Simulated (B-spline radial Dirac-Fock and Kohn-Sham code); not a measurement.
X-ray scattering factor of Rb³²⁺

System: the Rb³²⁺ ion in the configuration [He] 2s2 2p1.

These are calculated numbers from a radial B-spline solver; the model is Dirac-Fock orbitals of the configuration average with a finite nucleus. f₀ is the Fourier transform of the spherical electron density, S the Waller-Hartree incoherent function, and s = sin θ/λ. The electron scattering factor follows from the Mott-Bethe formula f_e = 0.023934 Å⁻¹·(Z − f₀)/s².

```csv
s (Å⁻¹),f₀,S,f_e (Å)
0,5.000,0.000,–
0.05,4.998,0.003,306.372
0.06,4.998,0.004,212.763
0.07,4.997,0.006,156.320
0.09,4.994,0.009,94.571
0.11,4.992,0.014,63.313
0.14,4.987,0.023,39.092
0.17,4.980,0.033,26.518
0.21,4.970,0.050,17.383
0.25,4.957,0.071,12.271
0.31,4.934,0.109,7.986
0.38,4.902,0.162,5.320
0.47,4.851,0.244,3.483
0.57,4.784,0.352,2.373
0.7,4.680,0.515,1.579
0.86,4.529,0.743,1.051
1.05,4.324,1.039,0.709
1.29,4.037,1.426,0.474
1.58,3.668,1.876,0.320
1.94,3.214,2.359,0.215
2.38,2.713,2.809,0.145
2.92,2.223,3.180,0.098
3.58,1.817,3.471,0.066
```

f₀ starts at the number of electrons, 5, and has fallen to half at s ≈ 2.61 Å⁻¹. The sum of ⟨r²⟩ over the electrons is 0.09350 bohr². For an ion f_e diverges as s goes to zero, because of the net charge.
